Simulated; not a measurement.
`BC(=O)CCl` + H₂O → `BC(=O)CO` + HCl at 500 K and 1 bar (formal hydrolysis of a C–Cl bond).

Calculated with an electronic-structure code (gas phase, PBE0-D4/def2-TZVP geometries, no zero-point term in ΔE). CBS: MP2 limit from def2 TZ/QZ plus the TZ coupled-cluster correction, frozen cores. This one scheme is used for every species. One conformer a species, not always the lowest. Close contacts that the SMILES don't draw, and that count in the energies: Cl···B 2.37 Å in `BC(=O)CCl`; O···B 1.73 Å in `BC(=O)CO`.

```tsv
species	CCSD(T)/CBS energy (Eh)	H − E (kJ/mol)	S (J/(mol·K))
`BC(=O)CCl`	-638.21157	192.4	376.5
H₂O	-76.37941	73.2	206.3
`BC(=O)CO`	-254.20486	231.4	357.3
HCl	-460.38127	32.5	201.9
```

H − E and S are ideal-gas, rigid-rotor, harmonic terms from PBE0-D4/def2-TZVP, for one conformer and one mirror image of each species. 1 Eh = 2625.50 kJ/mol, R = 8.31446 J/(mol·K).

By hand: ΔE, ΔH, ΔS and ΔG.

ΔE = (-254.20486) + (-460.38127) − (-638.21157) − (-76.37941) = 0.00485 Eh = 12.7 kJ/mol. Δ(H − E) = 231.4 + 32.5 − 192.4 − 73.2 = -1.7, so ΔH = 11.0 kJ/mol. ΔS = 357.3 + 201.9 − 376.5 − 206.3 = -23.6 J/(mol·K). ΔG = 11.0 − 500 × (-23.6)/1000 = 22.8 kJ/mol.

By hand: the equilibrium constant, and the temperature at which ΔG would vanish if ΔH and ΔS stayed fixed.

log₁₀ K = −ΔG/(RT ln 10) = -2.4. ΔH and −TΔS have one sign here, so there is no such temperature.

TΔS isn't small against ΔH here. A doubt of 5 kJ/mol in ΔE shifts log₁₀ K by 0.5 here. Other conformers and mirror images would add mixing entropy, several J/(mol·K) or more a flexible species. These are equilibria of isolated gas molecules and say nothing of rates. Largest T1 diagnostic: 0.015 (customary marks: 0.02 for closed shells, 0.045 for open ones).

Wall times of runs on species here (2 to 10 atoms): PBE0-D4/def2-TZVP relaxation (4 runs), 0.65 to 45 s each; PBE0-D4/def2-TZVP vibrational analysis (4 runs), 0.8 s to 3.2 min each. They ran on 2 threads of Arm Neoverse V1 or Arm Neoverse V2 (where recorded). Some hosts were shared, so the times are rough. The program was a development build.
